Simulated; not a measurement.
Results of a calculation; reference values are marked as such.
Sg7+, configuration [Rn] 5f13.

Level of theory: scalar-relativistic Kohn-Sham, AM05, spin-unpolarised, spherical densities, point nucleus (a radial shooting solver on a logarithmic mesh with Libxc functionals).

Energy parts (hartree):
part                        energy
total                  -40505.0924
kinetic                 51856.7041
electron-nucleus      -106096.6149
Hartree                 14329.0220
exchange-correlation     -594.2035

Orbitals (lengths in bohr, moments of r in powers of bohr; r(90%) holds 90 % of the orbital's charge):
| orbital | occ. | eigenvalue (hartree) | <r> | <1/r> | r(90%) |
|---|---|---|---|---|---|
| 1s | 2 | -6119.342 | 0.01081 | 165.7 | 0.0204 |
| 2s | 2 | -1215.867 | 0.04542 | 39.01 | 0.0716 |
| 2p | 6 | -943.9443 | 0.04467 | 29.08 | 0.0734 |
| 3s | 2 | -322.9506 | 0.1181 | 14.04 | 0.174 |
| 3p | 6 | -249.8812 | 0.1263 | 11.34 | 0.189 |
| 3d | 10 | -201.1405 | 0.1160 | 10.31 | 0.179 |
| 4s | 2 | -91.57731 | 0.2525 | 6.146 | 0.361 |
| 4p | 6 | -67.91952 | 0.2798 | 5.112 | 0.403 |
| 4d | 10 | -49.35473 | 0.2888 | 4.595 | 0.425 |
| 4f | 14 | -31.31732 | 0.2762 | 4.250 | 0.421 |
| 5s | 2 | -24.83711 | 0.5040 | 2.885 | 0.709 |
| 5p | 6 | -17.08751 | 0.5785 | 2.395 | 0.820 |
| 5d | 10 | -10.50542 | 0.6591 | 2.032 | 0.952 |
| 5f | 13 | -4.44318 | 0.8322 | 1.562 | 1.27 |
| 6s | 2 | -6.63930 | 1.053 | 1.280 | 1.48 |
| 6p | 6 | -4.62664 | 1.284 | 1.015 | 1.81 |

The highest occupied level is 5f at -120.90 eV. Summed over all electrons, <r^2> = 34.93 bohr^2, which gives a Langevin (diamagnetic) susceptibility term of -27.7 x 10^-6 cm^3/mol.

Timing: the calculation behind this took 0.15 s (wall time) on one thread (processor not recorded).
